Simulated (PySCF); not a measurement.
Bonds: Ga1-N2 2.060 Å, Ga1-Cl12 2.164 Å, Ga1-Cl13 2.164 Å, Ga1-Cl14 2.165 Å, N2-C3 1.470 Å, N2-C4 1.470 Å. N2 carries H5; C3 carries H6, H7, H8; C4 carries H9, H10, H11.

Geometry: PBE0-D3(BJ)/def2-SVP; GIAO shifts from PySCF 2.14, gas phase, non-relativistic, averaged over equivalent atoms.

At PBE/pcSseg-1 (pcSseg-2 on Ga) (221 basis functions, 38 s wall time on 1 thread of an Arm Neoverse V2, shared host):
| atoms | δ (ppm) |
| --- | --- |
| Ga1 | 352.4 |
| N2 | 67.5 |
| C3/C4 | 37.7 |
| H6/H7/H8/H9/H10/H11 | 2.70 |
| H5 | 1.65 |
| Cl12/Cl13/Cl14 | 17.5 |

Referencing at the same level of theory: [Ga(H2O)6]3+ for ⁷¹Ga (σ = 1747.17 ppm); ¹⁵N (σ = 265.06 ppm) against NH3; ¹³C (σ = 180.03 ppm), ¹H (σ = 31.20 ppm) vs TMS; HCl for ³⁵Cl (σ = 933.68 ppm).

Problem. What do these become at PBE0/pcSseg-1 (pcSseg-2 on Ga)?

Solution. 
```json
{"atoms": "Ga1", "δ at PBE0/pcSseg-1 (pcSseg-2 on Ga)": "348.5", "change": "-3.9"}
{"atoms": "N2", "δ at PBE0/pcSseg-1 (pcSseg-2 on Ga)": "55.9", "change": "-11.6"}
{"atoms": "C3/C4", "δ at PBE0/pcSseg-1 (pcSseg-2 on Ga)": "36.8", "change": "-0.9"}
{"atoms": "H6/H7/H8/H9/H10/H11", "δ at PBE0/pcSseg-1 (pcSseg-2 on Ga)": "2.69", "change": "-0.01"}
{"atoms": "H5", "δ at PBE0/pcSseg-1 (pcSseg-2 on Ga)": "1.55", "change": "-0.10"}
{"atoms": "Cl12/Cl13/Cl14", "δ at PBE0/pcSseg-1 (pcSseg-2 on Ga)": "-15.8", "change": "-33.3"}
```

Shifts are taken against calculated references (same method and geometry level): [Ga(H2O)6]3+ for ⁷¹Ga (1817.03 ppm); NH3 for ¹⁵N (265.67 ppm); ¹³C (184.41 ppm), ¹H (31.27 ppm) against TMS; ³⁵Cl (943.27 ppm) against HCl.

The largest change is at Cl12/Cl13/Cl14 (chlorine bonded to Ga). Cost: 221 basis functions, 40 s wall time on 1 thread of an Arm Neoverse V2, shared host.

Relativistic effects, spin–orbit coupling among them, are left out; they matter for Ga and for the light atoms bonded to it. The averaged Cl atoms aren't alike in the static structure (σ from 906 to 936 ppm); the average presumes fast exchange among these sites. Experimental scales use liquid or dissolved standards, which lie at an offset from isolated NH3 (liquid NH3: subtract about 20 ppm).
